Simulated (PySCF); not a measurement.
$^{19}$F chemical shifts

PySCF 2.14 calculation with shielding tensors at PBE0/pcSseg-1 (GIAO) and structure optimised with GFN2-xTB; single conformer, no solvent model, relativity neglected, one averaged value for each set of equivalent atoms.

Shieldings were converted by a linear fit to measured shifts: $^{19}$F: δ = 146.13 − 0.903σ +14.6 on sp3 carbon (rms 6.0 ppm, 223 shifts, 7.0 ppm with the 5 outliers that the fit left out vs CFCl3, solution or neat liquid). A few per cent of atoms miss by over 2 rms, more outside the fitted compound classes.

**Question.** Give the $^{19}$F shifts of `C[C@H](N[SiH2][SiH3])C(F)F`, `CCc1nn([SiH3])c(C)c1F`.

**Answer.** 
```
                                                compound                  environment  δ (ppm)
[CH3:1][C@H:2]([NH:3][SiH2:4][SiH3:5])[CH:6]([F:7])[F:8]  F8: fluorine of a CF2 group   -125.9
[CH3:1][C@H:2]([NH:3][SiH2:4][SiH3:5])[CH:6]([F:7])[F:8]  F7: fluorine of a CF2 group   -142.5
                                   CCc1nn([SiH3])c(C)c1F                aryl fluorine   -183.9
```

**Question.** Match the shifts -92.9, -180.5, -225.2 ppm to `CO[Si](C)(C)[SiH2][C@@H](F)C=O`, `CCCc1c(F)cnn1[SiH3]`, `CCC(F)(F)[SiH2][SiH2]N`.

**Answer.** -92.9: CCC(F)(F)[SiH2][SiH2]N (fluorine of a CF2 group); -180.5: CCCc1c(F)cnn1[SiH3] (aryl fluorine); -225.2: CO[Si](C)(C)[SiH2][C@@H](F)C=O (fluorine on an sp3 carbon).

Run times: 5 timed runs behind this (PBE0/pcSseg-1 NMR shielding; inputs of 19 to 23 atoms) took 68 s to 2.4 min of wall time each (median 97 s), on one thread of Arm Neoverse N1. The hosts were shared, so the times are rough.
